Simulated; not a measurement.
input.yaml

```yaml
crystal:
  periodic: [false, false, false]
  atoms:
    - { symbol: Ge, position_ang: [0.0, 0.0, 0.0] }
    - { symbol: H, position_ang: [0.0, 0.0, 1.8] }
    - { symbol: H, position_ang: [1.4616, 0.0, -0.5162] }
    - { symbol: H, position_ang: [-0.73, 1.2648, -0.5162] }
    - { symbol: H, position_ang: [-0.73, -1.2648, -0.5162] }
    - { symbol: F, position_ang: [0.0, 0.0, 3.02] }
magnetization:
  spin_polarized: true
  initial_magnetization: 1
basis:
  gaussian: { orbitals: def2-SVP }
hamiltonian:
  xc: hf
relax:
  f_tol: 0.15
  max_steps: 25
  restrain:
    - { distance: [1, 5], at: 0.92, k: 30.0 }
    - { distance: [0, 1], at: 2.75, k: 30.0 }
```

Launched with:

```bash
$ dft run input.yaml --threads 1 --pin off --max-ram 2048MiB --backend cpu --events-out ev --progress --plain --runs-dir out
```

Hardware: 1 thread of Arm Neoverse V2, on a shared host.

Question: Roughly how long does this run take, and how much memory?

Answer: 8.5 s, with a peak of 0.13 GiB, for 7 ionic steps.
